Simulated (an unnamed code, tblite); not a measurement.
Removing and adding an electron: diborane mono Et (C₂H₁₀B₂). The state is a singlet with charge 0. Geometry: PBE-D4/def2-SVP. The unnamed code, gas phase; energy differences of separate SCF runs; the oxidised species was run as a doublet alone; the reduced species was run as a doublet alone.

```xyz
14

B    -0.652    0.831   -0.110
C    -0.451   -0.470   -0.990
C     0.595   -1.498   -0.548
H    -1.472    1.671   -0.431
H     0.519    1.485    0.123
B     0.265    1.191    1.383
H     1.104    0.413    1.784
H     0.023    2.221    1.974
H    -0.869    0.541    1.202
H    -0.241   -0.122   -2.029
H    -1.454   -0.950   -1.082
H     0.376   -1.896    0.464
H     0.646   -2.364   -1.239
H     1.611   -1.053   -0.500
```

The xTB rows come from tblite. HOMO above LUMO, or a gap near zero within one spin, warns that the state may not be the lowest or that an electron is smeared out.

| level | −HOMO (eV) | vertical IE (eV) | −LUMO (eV) | vertical EA (eV) | HOMO–LUMO gap (eV) | IE − EA (eV) | remarks |
| --- | --- | --- | --- | --- | --- | --- | --- |
| GFN2-xTB | 10.84 | 13.67 | 5.27 | 1.62 | 5.58 | 12.06 | – |
| PBE-D4/def2-TZVPD | 7.36 | – | 1.61 | -0.61 | 5.75 | – | HOMO above zero (-1 doublet), gap within one spin near zero (-1 doublet) |
| r2SCAN-D4/def2-TZVP | 7.64 | 10.49 | 1.26 | – | 6.38 | – | – |
| PBE0-D4/def2-TZVPD | 8.72 | – | 0.61 | -0.73 | 8.11 | – | HOMO above zero (-1 doublet) |

(1) Estimate the rows for GFN1-xTB, PBE-D4/def2-TZVP, r2SCAN-D4/def2-TZVPD, PBE0-D4/def2-TZVP.

## Answers

(1) 
```tsv
level	−HOMO (eV)	vertical IE (eV)	−LUMO (eV)	vertical EA (eV)	HOMO–LUMO gap (eV)	IE − EA (eV)	remarks
GFN1-xTB	12.15	15.07	5.95	2.55	6.19	12.51	–
PBE-D4/def2-TZVP	7.35	10.34	1.60	–	5.75	–	–
r2SCAN-D4/def2-TZVPD	7.65	–	1.26	-0.80	6.38	–	HOMO above zero (-1 doublet)
PBE0-D4/def2-TZVP	8.72	10.78	0.60	–	8.12	–	–
```

   A HOMO above zero means that the electron is unbound at that level or that self-interaction error raises the level; the energy of removing that electron tells which. Raw xTB energy differences between charge states are shifted by several eV; the methods need an empirical correction for them. A negative affinity means that the extra electron isn't bound; its size then hangs on the basis.

Wall time of the runs with 14 atoms in the input: PBE-D4/def2-TZVP single point in the unnamed code (2 runs), 1.3 to 2.9 s each on 4 threads; PBE0-D4/def2-TZVP single point in the unnamed code (2 runs), 2.3 to 3.3 s each on 4 threads; r2SCAN-D4/def2-TZVP single point in the unnamed code (2 runs), 2.5 to 5 s each on 4 threads; PBE-D4/def2-TZVPD single point in the unnamed code (2 runs), 2.3 to 32 s each on 4 threads; PBE0-D4/def2-TZVPD single point in the unnamed code (2 runs), 2.5 to 35 s each on 4 threads; r2SCAN-D4/def2-TZVPD single point in the unnamed code (2 runs), 4.7 to 47 s each on 4 threads. They ran on Arm Neoverse V2. The hosts were shared, so the times are rough. The unnamed code was a development build.
